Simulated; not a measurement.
Gas-phase electronic energies from the program, PBE0-D4/def2-TZVP geometries. CCSD(T)/CBS is the MP2 limit (def2-TZVPP, def2-QZVPP) plus CCSD(T) − MP2 in def2-TZVPP, frozen cores. This one scheme is used for every species. DFT in def2-TZVPP. HSE06 is defined as in plane-wave codes. Elements past krypton have def2 core potentials. For Sb outer-core shells are correlated without core-valence functions, which leaves a few kJ/mol of doubt a bond. Each species was taken in one conformer, which may not be the lowest.

`O[BH][SbH2]` + CH₃SH → `CSBO` + stibine  (cleavage of the B–Sb bond)

`O[BH][SbH2]`:

Z-matrix (Å, degrees):
```
B
Sb 1 2.265
O 1 1.345 2 123.9
H 1 1.198 2 119.5 3 177.1
H 2 1.706 1 90.6 3 115.0
H 2 1.714 1 92.9 3 22.6
H 3 0.961 1 114.4 2 -4.4
```

CH₃SH:

Cartesian coordinates in Å:
```
C 0.017 -0.233 0.432
S 0.718 0.585 -1.018
H -0.617 0.443 1.005
H 0.863 -0.526 1.054
H -0.538 -1.129 0.157
H -0.444 0.858 -1.631
```

`CSBO`:

Z-matrix (Å, degrees):
```
C
S 1 1.810
H 1 1.089 2 110.2
H 1 1.089 2 109.3 3 120.3
H 1 1.089 2 109.3 3 -120.3
B 2 1.792 1 102.3 3 0.2
O 6 1.356 2 117.9 1 180.0
H 6 1.201 2 120.0 1 -0.0
H 7 0.959 6 113.0 2 -180.0
```

`[SbH3]`:

Z-matrix (Å, degrees):
```
Sb
H 1 1.707
H 1 1.707 2 91.4
H 1 1.707 2 91.4 3 91.4
```

```
             level  ΔE (eV)
          HSE06-D4    -0.78
          PBE-QIDH    -0.78
           LC-ωPBE    -0.77
     HF/def2-TZVPP    -0.77
SCS-MP2/def2-TZVPP    -0.75
    MP2/def2-QZVPP    -0.73
      HF/CBS(def2)    -0.76
    CCSD/CBS(def2)    -0.71
```

**Question.** What does CCSD(T)/CBS give? (An estimate is asked.)

**Answer.** The calculation gave: -0.72 eV. The listed levels differ from it by -0.06, -0.06, -0.05, -0.05, -0.03, -0.01, -0.04, 0.01 eV.

Largest T1 diagnostic among the species: 0.015.

Leaving LDA and LC-ωPBE aside and taking each functional with its dispersion term where it has one, the values, not all of them listed here, spread over 0.15 eV, from B97M-V to ωB97X-V. LDA lies −0.07 eV from PBE without D4. At CCSD(T), def2-SVP lies −0.13 eV from the extrapolated value and def2-TZVPP −0.04 eV.

CCSD(T)/CBS has its own doubt, a few kJ/mol and more with outer-core shells, so smaller differences from it don't rank the levels.

Wall-clock times of runs on species here (4 to 9 atoms): CCSD(T)/def2-SVP single point (4 runs), 0.2 to 2.5 s each on 2 to 4 threads; LC-wPBE/def2-TZVPP single point (3 runs), 0.4 to 2.3 s each on 2 to 4 threads; B97M-V/def2-TZVPP single point (4 runs), 0.9 to 75 s each on 2 to 4 threads; CCSD(T)/def2-QZVPP single point (2 runs), 8.5 to 14 s each on 2 to 4 threads; MP2/def2-QZVPP single point (2 runs), 13 to 16 s each on 2 threads; PBE0-D4/def2-TZVP vibrational analysis (4 runs), 3.5 s to 1.7 min each on 2 to 4 threads. They ran on various Arm Neoverse and Intel Xeon processors (where recorded). Some hosts were shared, so the times are rough. The program was a development build.
